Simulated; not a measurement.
Results of a calculation; reference values are marked as such.
The mean radii <r> (bohr) of the occupied orbitals of an atom or ion are listed with their occupations. Level of theory: Dirac Kohn-Sham, BLYP, spin-unpolarised, spherical densities, point nucleus (a radial shooting solver on a logarithmic mesh with Libxc functionals).

orbital  occ.      <r>
1s1/2       2  0.01364
2s1/2       2  0.05648
2p1/2       2  0.04576
2p3/2       4  0.05599
3s1/2       2   0.1471
3p1/2       2   0.1382
3p3/2       4   0.1566
3d3/2       4   0.1351
3d5/2       6   0.1405
4s1/2       2   0.3199
4p1/2       2   0.3183
4p3/2       4   0.3549
4d3/2       4   0.3517
4d5/2       6   0.3626
4f5/2       6   0.3520
4f7/2       8   0.3574
5s1/2       2   0.6668
5p1/2       2   0.6937
5p3/2       4   0.7718
5d3/2       4   0.8623
5d5/2       6   0.8895
6s1/2       2    1.445
6p1/2       2    1.606
6p3/2       4    1.832
5f5/2       1    1.336
7s1/2       1    3.944
6d3/2       4    2.882

Name the element and its charge. Open shells, if any, fill j = l - 1/2 first.

Answer. Z = 92, uranium, charge 0: U in [Rn] 5f1 6d4 7s1. The 1s radius gives Z: for a bare nucleus <r> = (2 gamma + 1)/(2Z) with gamma = sqrt(1 - (Z/c)^2), 0.01349 bohr for Z = 92, and screening makes it slightly larger (0.01364 here). The occupations add up to 92, and the charge is Z minus that.

Cost: the run behind this took 0.2 s (wall time) on one thread (processor not recorded).
